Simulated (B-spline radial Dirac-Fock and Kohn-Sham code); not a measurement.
## Radiative decay of the 1s hole in Ac³⁺

System: Ac³⁺, configuration [Xe] 4f14 5d10 6s2 6p6, inside a Watson sphere of charge -3 and radius 2.4 Å (a model of the Madelung potential; inside it an electron's potential energy is raised by 18.0 eV).

These are calculated numbers from a radial atomic solver; the model is one-electron (LDA, Dirac) transition rates at Dirac-Fock energies.

```
        line  multipole  energy (eV)  width (meV)  share (%)
        K-L1         M1      86899.4         71.2     0.0896
  Kα2 (K-L2)         E1      87669.6        23600       29.7
  Kα1 (K-L3)         E1      90881.4        38400       48.3
        K-M1         M1     101742.4         22.7     0.0286
  Kβ3 (K-M2)         E1     102089.0         4330       5.44
  Kβ1 (K-M3)         E1     102829.2         8510       10.7
Kβ5'' (K-M4)         E2     103380.1          143      0.180
 Kβ5' (K-M5)         E2     103530.6          167      0.210
Kβ2'' (K-N2)         E1     105630.6         1070       1.34
 Kβ2' (K-N3)         E1     105821.8         2160       2.72
        K-N4         E2     106071.0         40.9     0.0515
        K-N5         E2     106106.4         47.7     0.0600
        K-O2         E1     106533.7          246      0.309
        K-O3         E1     106576.2          494      0.621
        K-P2         E1     106731.2         45.2     0.0569
        K-P3         E1     106738.6         89.1      0.112
```

The listed lines hold 100.0 % of the radiative rate. The radiative width is 79.5 eV in the length form and 81.3 eV in the velocity form; the two differ because the transition energies are not eigenvalue differences of the potential that gave the orbitals. Kα2/Kα1 is 0.614 and Kβ/Kα is 0.280.
